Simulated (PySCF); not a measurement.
Ga2(mu-AsH2)2(F)4 (As2F4Ga2H4), SMILES [F][Ga]([AsH2])[F].[Ga]([F])([AsH2])[F] (of the two monomers; the molecule is their bridged dimer), neutral, multiplicity 1.

Geometry optimised at PBE0-D3(BJ)/def2-SVP. The isomer is the one that the SMILES or the coordinates give; other isomers of the formula were not compared.

Computed with PySCF with r2SCAN/def2-SVP.

Computed frontier levels, gap, dipole moment and polarisability:
highest occupied level: -7.36 eV
lowest empty level: -1.82 eV
orbital gap: 5.55 eV
dipole moment: 0.183 e·Å
quadrupole, principal values (traceless, Buckingham form, about the centre of nuclear charge): -16.54, 1.33, 15.21 D·Å
mean static polarisability: 103.0 bohr³ (15.27 Å³)
polarisability, principal values: 77.1, 90.1, 141.9 bohr³
